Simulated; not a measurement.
Ba12+, 44 electrons, occupied as [Kr] 4d8. All-electron calculation, Dirac Kohn-Sham, PBE, spin-unpolarised, spherical densities, point nucleus; open shells fill j = l - 1/2 first. Program: a radial shooting solver on a logarithmic mesh with Libxc functionals.

Unscreened Slater integrals over Kohn-Sham orbitals (hartree). Large and small components are both included. Empty in this configuration: 5s1/2.

\begin{tabular}{lr}
integral & value \\ \hline
F0(4d5/2,4d5/2) & 1.1924 \\
F2(4d5/2,4d5/2) & 0.61246 \\
F4(4d5/2,4d5/2) & 0.41225 \\
F0(4d5/2,4d3/2) & 1.1984 \\
F2(4d5/2,4d3/2) & 0.61518 \\
G2(4d5/2,4d3/2) & 0.61432 \\
G4(4d5/2,4d3/2) & 0.41351 \\
F0(4d5/2,4p3/2) & 1.2320 \\
F2(4d5/2,4p3/2) & 0.63709 \\
G1(4d5/2,4p3/2) & 0.80823 \\
G3(4d5/2,4p3/2) & 0.50862 \\
F0(4d5/2,4p1/2) & 1.2514 \\
G3(4d5/2,4p1/2) & 0.51199 \\
F0(4d5/2,5s1/2) & 0.80091 \\
G2(4d5/2,5s1/2) & 0.10090 \\
F0(4d3/2,4d3/2) & 1.2046 \\
F2(4d3/2,4d3/2) & 0.61811 \\
F0(4d3/2,4p3/2) & 1.2387 \\
F2(4d3/2,4p3/2) & 0.64074 \\
G1(4d3/2,4p3/2) & 0.81163 \\
G3(4d3/2,4p3/2) & 0.51119 \\
F0(4d3/2,4p1/2) & 1.2585 \\
G1(4d3/2,4p1/2) & 0.82357 \\
F0(4d3/2,5s1/2) & 0.80251 \\
G2(4d3/2,5s1/2) & 0.098692 \\
F0(4p3/2,4p3/2) & 1.2773 \\
F2(4p3/2,4p3/2) & 0.67294 \\
F0(4p3/2,4p1/2) & 1.2991 \\
G2(4p3/2,4p1/2) & 0.67996 \\
F0(4p3/2,5s1/2) & 0.81148 \\
G1(4p3/2,5s1/2) & 0.076072 \\
F0(4p1/2,4p1/2) & 1.3224 \\
F0(4p1/2,5s1/2) & 0.81655 \\
G1(4p1/2,5s1/2) & 0.074340 \\
F0(5s1/2,5s1/2) & 0.67174 \\
\end{tabular}

The calculation behind this needed 0.16 s of wall time on one thread (processor not recorded).
